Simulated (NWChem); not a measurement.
|  | SMILES | formula | geometry optimised at |
|---|---|---|---|
| A | [NH2][SnH] | SnNH3, singlet | PBE0/def2-SVP |
| B | [SiH3]B(Cl)[SiH3] | BSi2H6Cl | PBE-D3(BJ)/def2-SVP |
| C | [NH]=[Nb]([F])([OH])[F] | NbNH2OF2 | PBE-D3(BJ)/def2-SVP |
| D | C([SiH2][SiH3])=O | CH6OSi2 | PBE0/def2-SVP |

**Question.** Rank by dipole moment, lowest first, as NWChem gives it at B97-D/def2-SVP; def2 core potentials past Kr. Flexible species stand in one conformer each, which need not be the lowest.

**Answer.** B (0.13 D), A (1.36 D), D (1.87 D), C (2.80 D)
